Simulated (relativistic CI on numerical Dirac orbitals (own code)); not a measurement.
# One change at a time: Bh85+

Base calculation: Dirac-Coulomb-Breit CI, KLI orbitals optimised for each configuration, model QED (radiative potential, 1s self-energy scaled to tabulated hydrogen-like ionisation energies), unscaled Slater integrals.

CI space (outside the closed core [Ne]): 3s2.3p6.3d4, 3s2.3p5.3d5, 3s2.3p4.3d6, 3s.3p6.3d5, 3p6.3d6, 3s.3p5.3d6, 3s2.3p6.3d3.4s, 3s2.3p6.3d3.4p, 3s2.3p6.3d3.4d, 3s2.3p5.3d4.4s, 3s2.3p6.3d3.4f, 3s2.3p6.3d2.4s2, 3s2.3p6.3d2.4s.4p, 3s2.3p6.3d2.4s.4d, 3s2.3p6.3d3.5s, 3s2.3p6.3d2.4p2. Levels of other configurations are missing.

Variants: (1) P86 correlation estimate; (2) only the first configuration. Shifts of the energy above 3s2.3p6.3d4 3P_0, in eV, for the lowest level and the first level of each name with at least 55 % of one term (blank where a level changes its place among those of its configuration and J or its character, or is not in the variant):

```csv
Level,Base,Δ(1),Δ(2)
3s2.3p6.3d4 3P_0,0.00,0.00,0.00
3s2.3p6.3d4 5D_2,800.56,0.00,-2.00
3s2.3p6.3d4 5D_0,802.80,0.00,-1.43
3s2.3p6.3d4 3H_5,811.01,0.00,-2.60
3s2.3p6.3d4 1I_6,813.39,0.00,-2.92
3s2.3p6.3d4 3F_4,861.14,0.00,-1.12
3s2.3p6.3d4 1S_0,917.52,0.00,+1.12
3s2.3p6.3d4 3H_6,1222.06,0.00,-3.17
3s2.3p6.3d4 3G_5,1223.42,0.00,-2.67
3s2.3p6.3d4 3P_1,1269.67,0.00,-0.78
3s2.3p5.3d5 3P°_0,1367.22,+0.44,
```

At this charge energies of transitions that change n are usually good to better than 1 %, and those within a shell (Δn = 0) to a few per cent.

Ionisation energy from the two ground configurations alone: base 12611.1 eV. The NIST ASD value (theoretical) is 12610 eV.

LS names give the leading component of a level, which can be under half, so a name can repeat, a term be missing and a line seem to break the LS rules.

Run times: 3 timed runs behind this took 0.05 to 1.3 s of wall time each, on one thread (processor not recorded).
